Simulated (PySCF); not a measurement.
A series of related molecules.

All values: B3LYP/def2-SVPD (PySCF) at PBE0-D3(BJ)/def2-SVP geometries, gas phase, one conformer each. Core orbitals are frozen in the response; Δα² is half the sum of the squared differences of the principal polarisabilities.

**Question.** Rank by dipole moment, highest first.
A. `[BH2:1][NH:2][BH:3][B:4]([Cl:5])[Cl:6]` with B1–N2–B3–B4 0°
B. `[BH2:1][NH:2][BH:3][N:4]1[CH2:5][CH2:6][CH2:7][CH2:8]1` with B1–N2–B3–N4 -17°, N2–B3–N4–C5 180°, B3–N4–C5–C6 -171°, N4–C5–C6–C7 -32°, C5–C6–C7–C8 40°, C6–C7–C8–N4 -33°
C. `[BH2:1][NH:2][BH:3][Cl:4]` with B1–N2–B3–Cl4 180°
D. `[BH2:1][NH:2][BH:3][CH2:4][CH3:5]` with B1–N2–B3–C4 -179°, N2–B3–C4–C5 -1°

**Answer.** A (2.18 D), B (1.83 D), D (1.63 D), C (1.02 D).

**Question.** Rank by polarisability anisotropy Δα, highest first.
A. `[BH2:1][NH:2][BH:3][Cl:4]` with B1–N2–B3–Cl4 180°
B. `[BH2:1][NH:2][BH:3][B:4]([Cl:5])[Cl:6]` with B1–N2–B3–B4 0°
C. `[BH2:1][NH:2][BH:3][CH2:4][CH3:5]` with B1–N2–B3–C4 -179°, N2–B3–C4–C5 -1°
D. `[BH2:1][NH:2][BH:3][N:4]1[CH2:5][CH2:6][CH2:7][CH2:8]1` with B1–N2–B3–N4 -17°, N2–B3–N4–C5 180°, B3–N4–C5–C6 -171°, N4–C5–C6–C7 -32°, C5–C6–C7–C8 40°, C6–C7–C8–N4 -33°

**Answer.** D (5.70 Å³), A (4.42 Å³), C (3.83 Å³), B (1.80 Å³).

**Question.** Rank by HOMO energy, lowest first.
A. `BNBCC`
B. `BNBB(Cl)Cl`
C. `BNBCl`
D. `BNBCOC`
E. `BNBN1CCCC1`

**Answer.** C (-8.78 eV), A (-8.41 eV), B (-8.12 eV), D (-7.51 eV), E (-6.58 eV).

All values together:

```csv
SMILES,formula,μ (D),HOMO (eV),LUMO (eV),α (Å³),Δα (Å³),electrons,α per electron (Å³),ΔSCF removal energy (eV)
BNBCl,B2ClH4N,1.02,-8.78,-1.67,7.84,4.42,38,0.206,11.25
BNBCC,C2H9B2N,1.63,-8.41,-1.20,9.48,3.83,38,0.249,10.58
BNBCOC,C2H9B2NO,2.18,-7.51,-1.23,10.34,4.41,46,0.225,9.93
BNBN1CCCC1,C4H12B2N2,1.83,-6.58,-0.64,13.73,5.70,60,0.229,8.57
BNBB(Cl)Cl,B3Cl2H4N,2.18,-8.12,-1.93,11.66,1.80,60,0.194,10.30
```

Conformers: `[BH2:1][NH:2][BH:3][Cl:4]` with B1–N2–B3–Cl4 180°; `[BH2:1][NH:2][BH:3][CH2:4][CH3:5]` with B1–N2–B3–C4 -179°, N2–B3–C4–C5 -1°; `[BH2:1][NH:2][BH:3][CH2:4][O:5][CH3:6]` with B1–N2–B3–C4 -179°, N2–B3–C4–O5 -1°, B3–C4–O5–C6 178°; `[BH2:1][NH:2][BH:3][N:4]1[CH2:5][CH2:6][CH2:7][CH2:8]1` with B1–N2–B3–N4 -17°, N2–B3–N4–C5 180°, B3–N4–C5–C6 -171°, N4–C5–C6–C7 -32°, C5–C6–C7–C8 40°, C6–C7–C8–N4 -33°; `[BH2:1][NH:2][BH:3][B:4]([Cl:5])[Cl:6]` with B1–N2–B3–B4 0°.

**Question.** By how much does the ΔSCF value exceed −ε(HOMO) over the species that have both?

**Answer.** By 2.00 to 2.47 eV, 2.24 eV on average, over 5 species.

Timing: 5 timed runs behind this (TDDFT B3LYP/def2-SVPD; inputs of 8 to 20 atoms) took 41 s to 5.4 min of wall time each (median 4 min), on one thread of various Arm Neoverse and Intel Xeon processors. The hosts were shared with other jobs, which can slow a run.
